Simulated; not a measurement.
Values are calculated unless marked as measured or tabulated.
Isoelectronic series with 8 electrons, each ion in its NIST ground configuration. Code: a radial shooting solver on a logarithmic mesh with Libxc functionals. Model: scalar-relativistic Kohn-Sham, PBE, spin-polarised, spherical densities, finite nucleus; open shells are filled with parallel spins first (spin-orbit coupling, left out, can overturn this in heavy ions); Fermi nuclear charge, rms radius of each element as measured or else 0.836 A^(1/3) + 0.57 fm. Total energies (hartree) and mean radii <r> (bohr):

ion     configuration  E (hartree)  2p down    2p up
Bh99+    [He] 2s2 2p4  -23231.5774  0.04301  0.04296
Hs100+   [He] 2s2 2p4  -23782.2793  0.04249  0.04245
Mt101+   [He] 2s2 2p4  -24343.1636  0.04199  0.04195
Ds102+   [He] 2s2 2p4  -24916.0763  0.04150  0.04145

Cost: 4 timed runs behind this took 0.08 to 0.09 s of wall time each, on one thread (processor not recorded).
